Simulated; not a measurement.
Species: Th. Configuration: [Rn] 6d2 7s2.

Calculated with a radial shooting solver on a logarithmic mesh with Libxc functionals: scalar-relativistic Kohn-Sham, LDA (Slater exchange, VWN5 correlation), spin-polarised, spherical densities, point nucleus; open shells are filled with parallel spins first (spin-orbit coupling, left out, can overturn this in heavy ions); hard spherical wall at 7 bohr.

Energy parts (eV):
| part | energy |
|---|---|
| total | -719312.73 |
| kinetic | 839229.80 |
| electron-nucleus | -1815370.37 |
| Hartree | 268809.56 |
| exchange-correlation | -11981.71 |

Orbitals (lengths in bohr, moments of r in powers of bohr; <r^-3> diverges for s and p1/2; r(max) is where P^2 peaks):
orbital,occ.,eigenvalue (eV),<r^-3>,<r>,r(max),<1/r>
1s down,1,-109979.8,-,0.01409,0.008444,118.2
1s up,1,-109979.8,-,0.01409,0.008444,118.2
2s up,1,-20393.90,-,0.05921,0.04994,27.83
2s down,1,-20393.87,-,0.05921,0.04994,27.83
2p up,3,-17064.53,43280,0.05488,0.04244,23.48
2p down,3,-17064.51,43280,0.05488,0.04244,23.48
3s up,1,-5109.849,-,0.1528,0.1412,10.27
3s down,1,-5109.835,-,0.1528,0.1412,10.27
3p up,3,-4180.881,10410,0.1566,0.1435,9.040
3p down,3,-4180.866,10410,0.1566,0.1435,9.040
3d up,5,-3348.656,1179,0.1422,0.1171,8.412
3d down,5,-3348.635,1179,0.1422,0.1171,8.412
4s up,1,-1282.720,-,0.3318,0.3149,4.474
4s down,1,-1282.696,-,0.3318,0.3149,4.474
4p up,3,-979.0880,2704,0.3567,0.3357,3.952
4p down,3,-979.0630,2704,0.3567,0.3357,3.952
4d up,5,-664.8468,277.6,0.3709,0.3391,3.569
4d down,5,-664.8179,277.6,0.3709,0.3392,3.569
4f up,7,-328.1614,61.18,0.3703,0.2959,3.221
4f down,7,-328.1308,61.18,0.3703,0.2959,3.221
5s up,1,-281.8429,-,0.6968,0.6591,2.000
5s down,1,-281.7647,-,0.6968,0.6590,2.000
5p up,3,-189.0354,622.9,0.7848,0.7324,1.727
5p down,3,-188.9583,622.9,0.7848,0.7324,1.727
5d up,5,-89.4761,51.18,0.9295,0.8347,1.421
5d down,5,-89.3897,51.20,0.9291,0.8347,1.421
6s up,1,-44.8767,-,1.535,1.410,0.8570
6s down,1,-44.5093,-,1.529,1.407,0.8609
6p up,3,-22.3713,102.7,1.888,1.680,0.6850
6p down,3,-21.7597,104.7,1.877,1.673,0.6901
7s up,1,-3.5481,-,3.644,3.442,0.3386
7s down,1,-2.8480,-,3.685,3.482,0.3334
6d up,2,-2.3287,4.099,2.957,2.456,0.4247
6d down,0,-1.5109,4.076,2.984,2.447,0.4223
7p up,0,1.0855,19.40,4.133,4.213,0.2986
7p down,0,1.6047,18.37,4.170,4.259,0.2939
7d up,0,8.6134,3.408,4.223,5.072,0.3274
7d down,0,9.0375,3.488,4.213,5.097,0.3300

The highest occupied level is 6d up at -2.329 eV. Spin moment in Bohr magnetons: 2. The pressure on the wall is 2.57 GPa. The density falls to 0.001 e/bohr^3 at r = 5.29 bohr. Summed over all electrons, <r^2> = 98.76 bohr^2, which gives a Langevin (diamagnetic) susceptibility term of -78.2 x 10^-6 cm^3/mol.

The calculation behind this took 0.34 s of wall time on one thread (processor not recorded).
